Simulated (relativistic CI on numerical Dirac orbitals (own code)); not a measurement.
# One change at a time: Ac LXXII

Base calculation: Dirac-Coulomb-Breit CI, separate exchange-only KLI orbitals for each configuration, a model potential for QED, unscaled Slater integrals.

CI space (outside the closed core [Ne]): 3s2.3p6, 3s2.3p5.3d, 3s.3p6.3d, 3s2.3p5.4s, 3s2.3p5.4p, 3s2.3p5.4d, 3s2.3p5.4f, 3s.3p6.4s, 3p6.3d.4p, 3s.3p6.4p, 3s.3p6.4d, 3s.3p6.4f, 3s2.3p5.5s, 3s2.3p5.5p, 3s2.3p5.5d, 3s2.3p5.5f, 3s2.3p5.5g, 3s.3p6.5s, 3s.3p6.5p, 3s2.3p5.6s, 3s.3p6.5d, 3s2.3p5.6p, 3p6.3d2, 3p5.3d3, 3p5.3d2.4s, 3p5.3d2.4p, 3p5.3d2.4d, 3p5.3d2.4f, 3p6.3d.4s, 3p5.3d.4s2, 3p5.3d.4s.4p, 3p5.3d.4s.4d, 3p5.3d.4s.4f. Double excitations out of closed p, d and f shells are left out; levels of such configurations are missing from the list, as are those of other unlisted configurations, and high levels can miss mixing partners. These lack a partner that the ground configuration has and come out too high: 3s2.3p5.5s, 3s2.3p5.5p, 3s2.3p5.5d, 3s2.3p5.5f, 3s2.3p5.5g.

Variants: (1) Breit term removed; (2) only the first 3 configurations. Shifts of the energy above 3s2.3p6 1S_0, in eV, for the lowest level and the first level of each name with at least 55 % of one term (blank where a level changes its place among those of its configuration and J or its character, or is not in the variant):

```tsv
Level	Base	Δ(1)	Δ(2)
3s2.3p6 1S_0	0.00	0.00	0.00
3s2.3p5.3d 3P°_0	302.48	+1.44	-0.46
3s2.3p5.3d 3P°_1	318.17	+2.46	-0.46
3s2.3p5.3d 3F°_4	496.45	+7.63	-0.34
3s2.3p5.3d 3D°_3	518.01	+6.52	-0.47
3s2.3p5.3d 1P°_1	555.66	+6.20	-0.47
3s2.3p5.3d 3F°_2	1170.72	+11.90	-0.37
3s.3p6.3d 3D_1	1468.22	+3.04	-0.04
3s.3p6.3d 3D_2	1477.51	+3.74	-0.03
3s.3p6.3d 3D_3	1652.59	+7.63	-0.07
3s.3p6.3d 1D_2	1670.79	+7.03	+0.01
3p6.3d2 3F_2	2957.34	+6.86	
3p6.3d2 3P_0	2989.99	+4.93	
3p6.3d2 3F_3	3136.63	+10.93
```

At this charge energies of transitions that change n are usually good to better than 1 %, and those within a shell (Δn = 0) to a few per cent.

Ionisation energy from the two ground configurations alone: base 8971.72 eV; Breit term removed 8983.57 eV. The NIST ASD value (theoretical) is 8970 eV.

LS names give the leading component of a level, which can be under half, so a name can repeat, a term be missing and a line seem to break the LS rules.

Run times: 3 timed runs behind this took 0.09 to 3.3 s of wall time each, on one thread of Arm Neoverse V1 or Arm Neoverse V2. The hosts were shared with other jobs, which can slow a run.
